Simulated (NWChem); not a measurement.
```
       SMILES   formula  geometry optimised at
-  ----------  --------  ---------------------
A  C[SiH](C)O   C2H8OSi          PBE0/def2-SVP
B   C#CB(O)CO   C3H5BO2          PBE0/def2-SVP
C    CCOB(F)F  C2H5BF2O          PBE0/def2-SVP
D   CC[SiH2]O   C2H8OSi          PBE0/def2-SVP
```

**Question.** Rank by dipole moment, lowest first, as NWChem gives it at r2SCAN/def2-TZVP. Flexible species stand in one conformer each, which need not be the lowest.

**Answer.** D (1.63 D), A (1.94 D), C (2.40 D), B (3.21 D)
